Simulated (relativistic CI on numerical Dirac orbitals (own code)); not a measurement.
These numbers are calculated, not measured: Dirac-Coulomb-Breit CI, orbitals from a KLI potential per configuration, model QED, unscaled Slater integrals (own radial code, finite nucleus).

Configurations in the expansion (outside the closed core [Ar] 3d10): 4s²4p⁶4d¹⁰, 4s²4p⁶4d⁹4f, 4s²4p⁵4d¹⁰4f, 4s4p⁶4d¹⁰4f, 4s²4p⁶4d⁹5s, 4s²4p⁶4d⁹5p, 4s²4p⁶4d⁹5d, 4s²4p⁵4d¹⁰5s, 4s²4p⁶4d⁹5f, 4s²4p⁶4d⁹5g, 4s²4p⁵4d¹⁰5p, 4s²4p⁶4d⁹6s, 4s²4p⁵4d¹⁰5d, 4s²4p⁶4d⁹6p, 4s4p⁶4d¹⁰5s, 4s²4p⁵4d¹⁰5f, 4s²4p⁶4d⁹6d, 4p⁶4d¹⁰4f², 4p⁶4d⁹4f³, 4p⁵4d¹⁰4f³, 4p⁶4d⁹4f²5s, 4p⁶4d⁹4f²5p, 4p⁶4d⁹4f²5d. Double excitations out of closed p, d and f shells are left out; levels of such configurations are missing from the list, as are those of other unlisted configurations, and high levels can miss mixing partners. These lack a partner that the ground configuration has and come out too high: 4s²4p⁵4d¹⁰5s, 4s²4p⁶4d⁹5f, 4s²4p⁶4d⁹5g, 4s²4p⁵4d¹⁰5p, 4s²4p⁶4d⁹6s.

At this charge energies of transitions that change n are usually good to better than 1 %, and those within a shell (Δn = 0) to a few per cent.

Outline of the computed level scheme of Mc LXX. Lowest level of each configuration: 4s²4p⁶4d¹⁰ ¹S0 at 0.00 eV; 4s²4p⁶4d⁹4f ³P°0 at 391.49 eV; 4s²4p⁵4d¹⁰4f ³D1 at 947.47 eV; 4s²4p⁶4d⁹5s ³D3 at 1295.24 eV; 4s²4p⁶4d⁹5p ³P°2 at 1413.50 eV; 4s²4p⁵4d¹⁰5s ³P°2 at 1835.56 eV; 4s²4p⁵4d¹⁰5p ³P1 at 1957.77 eV.

Some strong electric-dipole decays among the lowest 45 levels: 4s²4p⁵4d¹⁰5s ¹P°1 → 4s²4p⁶4d¹⁰ ¹S0 (7.3e+13 s⁻¹); 4s²4p⁶4d⁹5p ³D°1 → 4s²4p⁶4d¹⁰ ¹S0 (2.6e+13 s⁻¹); 4s²4p⁶4d⁹4f ¹P°1 → 4s²4p⁶4d¹⁰ ¹S0 (1.5e+13 s⁻¹); 4s²4p⁵4d¹⁰5s ¹P°1 → 4s²4p⁶4d⁹5s ¹D2 (1.4e+13 s⁻¹); 4s²4p⁶4d⁹5p ³F°4 → 4s²4p⁶4d⁹5s ³D3 (7.6e+12 s⁻¹); 4s²4p⁵4d¹⁰5s ³P°2 → 4s²4p⁶4d⁹5s ³D3 (6.7e+12 s⁻¹); 4s²4p⁵4d¹⁰5s ³P°2 → 4s²4p⁶4d⁹5s ¹D2 (5.3e+12 s⁻¹); 4s²4p⁵4d¹⁰4f ³G4 → 4s²4p⁶4d⁹4f ³H°5 (4.7e+12 s⁻¹).

LS names give the leading component of a level, which can be under half, so a name can repeat, a term be missing and a line seem to break the LS rules.

Time and hardware: the calculation behind this needed 4.5 s (wall time) on one thread of Intel Xeon Platinum 8488C (Sapphire Rapids). The host was shared with other jobs, which can slow a run.
